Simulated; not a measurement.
The aim was a calculation of C2H5OS (SMILES [CH2]S(C)=O), doublet, geometry from GFN2-xTB with CCSD/3-21G run with an electronic-structure code.

Input for the program:
Input:
```yaml
crystal:
  periodic: [false, false, false]
  atoms:
    - {symbol: C, position_ang: [1.16525674, -0.54297502, 0.90922291]}
    - {symbol: S, position_ang: [0.14934259, -0.10289399, -0.41483636]}
    - {symbol: C, position_ang: [-1.50488595, -0.46057734, 0.37933940]}
    - {symbol: O, position_ang: [0.22105396, 1.34343173, -0.60477129]}
    - {symbol: H, position_ang: [1.27605910, -1.59816656, 1.08077406]}
    - {symbol: H, position_ang: [2.01109037, 0.08626435, 1.11641323]}
    - {symbol: H, position_ang: [-1.61679546, 0.18611660, 1.24121374]}
    - {symbol: H, position_ang: [-1.51950128, -1.50492909, 0.66386570]}
    - {symbol: H, position_ang: [-2.27099045, -0.24912121, -0.35808836]}
basis:
  gaussian:
  orbitals: 3-21G.json
magnetization: {spin_polarized: true, initial_magnetization: 1}
correlation: {method: ccsd}
```
The basis file holds 3-21G in the JSON format of the Basis Set Exchange.

The log (banner, timings and long lists left out):

```
Error: YAML parse error: error: line 14 column 11: `gaussian:` is empty; name the basis at `orbitals`, or remove the key
  --> <input>:14:11
   |
12 |     - {symbol: H, position_ang: [-2.27099045, -0.24912121, -0.35808836]}
13 | basis:
14 |   gaussian:
   |           ^ `gaussian:` is empty; name the basis at `orbitals`, or remove the key
15 |   orbitals: 3-21G.json
16 | magnetization: {spin_polarized: true, initial_magnetization: 1}
   |
```

Task: What went wrong, and how is it mended?

Result: The block under gaussian lost its indent. The program stops before any SCF cycle: `Error: YAML parse error: error: line 14 column 11: 'gaussian:' is empty; name the basis at 'orbitals', or remove the key`. Mend: indent orbitals under gaussian.
```diff
   gaussian:
-  orbitals: 3-21G.json
+    orbitals: 3-21G.json
 magnetization: {spin_polarized: true, initial_magnetization: 1}
```
The mended run converges to -548.39144 Eh.
